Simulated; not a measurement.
Consider the cleavage of the B–Ga bond: `[BH2][Ga]([BH2])[F]` + `BNC` → `BN(B)C` + `[BH2][GaH][F]`.

Program: an electronic-structure code. Geometries: PBE0-D4/def2-TZVP. ΔE: electronic, gas phase. CCSD(T)/CBS adds triple-zeta CCSD(T) − MP2 to the extrapolated MP2 energy (def2 sets, frozen cores). This one scheme is used for every species. For Ga outer-core shells are correlated without core-valence functions, which leaves a few kJ/mol of doubt a bond. Scalar relativity is left out up to krypton.

```json
{"species": "`[BH2][Ga]([BH2])[F]`", "CCSD(T)/def2-TZVPP energy (Eh)": "-2075.14074"}
{"species": "`BNC`", "CCSD(T)/def2-TZVPP energy (Eh)": "-121.12035"}
{"species": "`BN(B)C`", "CCSD(T)/def2-TZVPP energy (Eh)": "-146.51786"}
{"species": "`[BH2][GaH][F]`", "CCSD(T)/def2-TZVPP energy (Eh)": "-2049.78633"}
```

(1) Work out ΔE.

Largest T1 diagnostic among the species: 0.014.

## Answers

(1) ΔE = (-146.51786) + (-2049.78633) − (-2075.14074) − (-121.12035) = -0.04310 Eh = -113.2 kJ/mol. CCSD(T)/CBS gives -111.3 kJ/mol.

Leaving LDA and LC-ωPBE aside and taking each functional with its dispersion term where it has one, the values, not all of them listed here, spread over 12.8 kJ/mol, from BHLYP-D4 to PBE-D4. LDA lies −12.7 kJ/mol from PBE without D4. The D4 term adds −3.2 kJ/mol with B3LYP and −1.6 kJ/mol with PBE0; it sums over pairs of atoms, weighted by their polarisabilities, and B3LYP, whose exchange is more repulsive, gets the larger term.

B3LYP here is the variant with VWN-RPA as its local correlation; programs differ in this.

Wall times of runs on species here (6 to 11 atoms): PBE-D4/def2-TZVPP single point (4 runs), 0.9 to 4.3 s each; PBE0-D4/def2-TZVP vibrational analysis (4 runs), 28 s to 2.8 min each. They ran on 2 to 4 threads of various AMD EPYC, Arm Neoverse and Intel Xeon processors. The hosts were shared with other jobs. The program was a development build.
